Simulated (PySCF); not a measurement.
Z-matrix (Å, degrees):
```
Ti
C 1 2.0422
H 2 1.1105 1 109.83
H 2 1.1113 3 109.89 1 119.32
H 2 1.1114 3 109.87 4 121.53
C 1 2.0422 2 104.72 3 -179.19
H 6 1.1105 1 109.82 2 -179.08
H 6 1.1113 7 109.90 1 119.33
H 6 1.1114 7 109.87 8 121.53
Br 1 2.3521 2 108.37 3 65.36
Br 1 2.3521 2 108.33 3 -63.70
```
Charge 0, multiplicity 1.

Q: What is the computed dipole moment, HOMO, charge on the central atom (meta-Löwdin), total energy and LUMO (PySCF with TPSSh-D3(BJ)/def2-TZVP // PBE-D3(BJ)/def2-SVP)?

A: 
```
Quantity                                          Value
----------------------------------------  -------------
dipole moment                                    1.89 D
HOMO                                           -7.67 eV
charge on the central atom (meta-Löwdin)         1.20 e
total energy                              -6077.6387 Ha
LUMO                                           -3.23 eV
```
